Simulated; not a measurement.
All-electron atom: Eu V in [Xe] 4f5 (the NIST ground configuration).

Calculated with a radial shooting solver on a logarithmic mesh with Libxc functionals: Dirac Kohn-Sham, LDA (Slater exchange, Perdew-Wang correlation), spin-unpolarised, spherical densities, finite nucleus; open shells are shared between the two j in proportion to 2j + 1; Fermi nuclear charge, rms radius 5.1115 fm.

Energy parts (eV):
total: -294994.85
kinetic: 320654.58
electron-nucleus: -721014.74
Hartree: 111728.71
exchange-correlation: -6363.40

Orbitals (lengths in bohr, moments of r in powers of bohr; <r^-3> diverges for s and p1/2):
orbital     occ.  eigenvalue (eV)      <r^2>  <r^-3>
1s1/2          2        -48319.02  0.0006803       -
2s1/2          2        -7976.840    0.01064       -
2p1/2          2        -7573.847   0.007731       -
2p3/2          4        -6926.723   0.008970    9377
3s1/2          2        -1798.007    0.07126       -
3p1/2          2        -1623.434    0.06645       -
3p3/2          4        -1491.620    0.07360    1971
3d3/2          4        -1188.083    0.05895   330.2
3d5/2          6        -1159.386    0.06095   294.7
4s1/2          2        -399.1396     0.3599       -
4p1/2          2        -331.5711     0.3787       -
4p3/2          4        -302.0017     0.4175   443.1
4d3/2          4        -190.3150     0.4777   63.16
4d5/2          6        -184.9534     0.4926   55.65
5s1/2          2         -89.2604      1.942       -
5p1/2          2         -69.5527      2.348       -
5p3/2          4         -64.8298      2.595   70.53
4f5/2    2.14286         -53.4983     0.8393   8.249
4f7/2    2.85714         -52.7566     0.8561   7.992

The highest occupied level is 4f7/2 at -52.757 eV. The electron density at the nucleus is 5.769e+05 e/bohr^3.

Run time: the calculation behind this took 0.13 s of wall time on one thread of Arm Neoverse V2. The host was shared with other jobs, which can slow a run.
